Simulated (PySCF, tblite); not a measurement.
Isomers of CH9NPSi2 (doublet state), one GFN2-xTB conformer each. Single-point energies are computed at B3LYP/pcH-1 (PySCF, gas phase, no added dispersion term), electronic only. GFN2-xTB treats the open shell by occupation alone, and not every SCF solution was tested for stability.

| SMILES | GFN2-xTB relative energy (kcal/mol) |
| --- | --- |
| CN([SiH3])[SiH]P | 5.4 |
| CN([SiH3])[SiH2][PH] | 0.0 |
| CN([SiH2])[SiH2]P | 15.4 |
| [CH2]N([SiH3])[SiH2]P | 18.8 |

Conformers: `[CH3:1][N:2]([SiH3:3])[SiH:4][PH2:5]` (doublet state) with C1–N2–Si4–P5 33°, N2–Si4–P5–H -95° and 172°; `[CH3:1][N:2]([SiH3:3])[SiH2:4][PH:5]` (doublet state) with C1–N2–Si4–P5 -175°, N2–Si4–P5–H 177°; `[CH3:1][N:2]([SiH2:3])[SiH2:4][PH2:5]` (doublet state) with C1–N2–Si3–H 99° and -27°, C1–N2–Si4–P5 31°, N2–Si4–P5–H 69° and 162°; `[CH2:1][N:2]([SiH3:3])[SiH2:4][PH2:5]` (doublet state) with H–C1–N2–Si3 2° and -178°, C1–N2–Si4–P5 -178°, N2–Si4–P5–H -85° and -178°.

What does B3LYP/pcH-1 give for the same structures?

```json
{"SMILES": "CN([SiH3])[SiH2][PH]", "B3LYP/pcH-1 E (Eh)": "-1018.64750", "B3LYP/pcH-1 (kcal/mol)": "0.0", "GFN2-xTB (kcal/mol)": "0.0", "point group": "C1"}
{"SMILES": "CN([SiH3])[SiH]P", "B3LYP/pcH-1 E (Eh)": "-1018.63827", "B3LYP/pcH-1 (kcal/mol)": "5.8", "GFN2-xTB (kcal/mol)": "5.4", "point group": "C1"}
{"SMILES": "CN([SiH2])[SiH2]P", "B3LYP/pcH-1 E (Eh)": "-1018.62921", "B3LYP/pcH-1 (kcal/mol)": "11.5", "GFN2-xTB (kcal/mol)": "15.4", "point group": "C1"}
{"SMILES": "[CH2]N([SiH3])[SiH2]P", "B3LYP/pcH-1 E (Eh)": "-1018.62476", "B3LYP/pcH-1 (kcal/mol)": "14.3", "GFN2-xTB (kcal/mol)": "18.8", "point group": "–"}
```

Both levels put the same isomer lowest; measured from each level's own lowest isomer, the values differ by up to 4.5 kcal/mol ([CH2]N([SiH3])[SiH2]P: 18.8 against 14.3). Neighbours under 5.0 kcal/mol apart (CN([SiH2])[SiH2]P and [CH2]N([SiH3])[SiH2]P) can change places with a better method, another conformer or zero-point energy.

What happens when harmonic zero-point energies from GFN2-xTB frequencies are added?

```json
{"SMILES": "CN([SiH3])[SiH2][PH]", "ZPE (kcal/mol)": "57.4", "electronic (kcal/mol)": "0.0", "with ZPE (kcal/mol)": "0.0"}
{"SMILES": "CN([SiH3])[SiH]P", "ZPE (kcal/mol)": "58.3", "electronic (kcal/mol)": "5.8", "with ZPE (kcal/mol)": "6.7"}
{"SMILES": "CN([SiH2])[SiH2]P", "ZPE (kcal/mol)": "57.9", "electronic (kcal/mol)": "11.5", "with ZPE (kcal/mol)": "12.0"}
{"SMILES": "[CH2]N([SiH3])[SiH2]P", "ZPE (kcal/mol)": "54.4", "electronic (kcal/mol)": "14.3", "with ZPE (kcal/mol)": "11.3"}
```

The zero-point energies span 3.9 kcal/mol. The lowest isomer stays, but the order above it changes.

Wall times with 14 atoms in the input: PySCF (4 runs), 54 to 66 s each. They ran on one thread of Arm Neoverse V1 or Arm Neoverse V2. Each time covers all that its run computed. The hosts were shared with other jobs, which can slow a run.
